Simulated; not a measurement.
`[NH2][GeH2][SiH2]Cl` + CH₄ → `[CH3][GeH2][SiH2]Cl` + NH₃  (formal exchange of groups at a Ge–N bond)

Program: an electronic-structure code. Geometries: PBE0-D4/def2-TZVP. ΔE: electronic, gas phase. CCSD(T)/CBS adds triple-zeta CCSD(T) − MP2 to the extrapolated MP2 energy (def2 sets, frozen cores). This one scheme is used for every species. DFT in def2-TZVPP. B3LYP here is the variant with VWN-RPA as its local correlation; programs differ in this. For Ge outer-core shells are correlated without core-valence functions, which leaves a few kJ/mol of doubt a bond. Scalar relativity is left out up to krypton. One conformer a species, not always the lowest.

| level | ΔE (kcal/mol) | difference from CCSD(T)/CBS |
| --- | --- | --- |
| PBE-D4 | 1.7 | 0.0 |
| PBE0-D4 | 1.7 | 0.0 |
| B3LYP-D4 | 2.9 | 1.2 |
| ωB97X-V | 2.6 | 0.9 |
| ωB97M-V | 2.2 | 0.5 |
| PBE | 1.9 | 0.2 |
| r2SCAN | 2.5 | 0.8 |
| PBE0 | 1.8 | 0.1 |
| SCS-MP2/def2-TZVPP | 2.8 | 1.1 |
| CCSD/def2-TZVPP | 2.2 | 0.5 |
| CCSD(T)/def2-TZVPP | 2.0 | 0.3 |
| HF/def2-QZVPP | 4.6 | 2.9 |
| MP2/def2-QZVPP | 1.8 | 0.1 |
| HF/CBS(def2) | 4.6 | 2.9 |
| MP2/CBS(def2) | 1.6 | -0.1 |
| CCSD/CBS(def2) | 1.8 | 0.1 |
| CCSD(T)/CBS | 1.7 | 0 |

Largest T1 diagnostic among the species: 0.011.

In def2-TZVPP, CCSD(T) changes the Hartree–Fock value by −2.5 kcal/mol (the triples alone add −0.1 kcal/mol) and MP2 changes it by −2.6 kcal/mol.

CCSD(T)/CBS has its own doubt, a few kJ/mol and more with outer-core shells, so smaller differences from it don't rank the levels.

Wall-clock times of runs on species here (4 to 11 atoms): B97M-V/def2-TZVPP single point (2 runs), 1 to 1.2 s each on 2 threads; CCSD(T)/def2-TZVPP single point (4 runs), 0.55 s to 3.8 min each on 2 to 4 threads. They ran on AMD EPYC 7R13 or Arm Neoverse V1 (where recorded). Some hosts were shared, so the times are rough. The program was a development build.
